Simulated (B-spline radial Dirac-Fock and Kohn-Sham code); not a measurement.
## Relative photoemission cross sections at 1000 eV: 5d3/2, 5d5/2, La to Rn

These are calculated numbers from an atomic code on a B-spline grid; the model is the independent-particle Dirac-Slater model, thresholds from Dirac-Fock. Cross sections are relative to C 1s, computed as 43.31 kb at this energy; β is from the dipole term. Free atoms in their tabulated ground configurations, whose changes along a row show as steps; without correlation, outer binding energies come out low.

| Z | element | σ 5d3/2 | σ 5d5/2 | β 5d5/2 | binding 5d5/2 (eV) |
| --- | --- | --- | --- | --- | --- |
| 57 | La | 0.0157 | 0.0225 | 1.36 | 5.56 |
| 58 | Ce | 0.0162 | 0.0232 | 1.36 | 5.56 |
| 64 | Gd | 0.0175 | 0.0247 | 1.33 | 5.15 |
| 71 | Lu | 0.0164 | 0.0227 | 1.27 | 4.29 |
| 72 | Hf | 0.0407 | 0.0570 | 1.27 | 5.32 |
| 73 | Ta | 0.0725 | 0.102 | 1.26 | 6.31 |
| 74 | W | 0.112 | 0.158 | 1.25 | 7.29 |
| 75 | Re | 0.158 | 0.224 | 1.24 | 8.26 |
| 76 | Os | 0.213 | 0.303 | 1.24 | 9.24 |
| 80 | Hg | 0.507 | 0.727 | 1.20 | 13.35 |
| 81 | Tl | 0.572 | 0.828 | 1.19 | 19.19 |
| 82 | Pb | 0.638 | 0.930 | 1.19 | 25.15 |
| 86 | Rn | 0.897 | 1.34 | 1.14 | 51.03 |
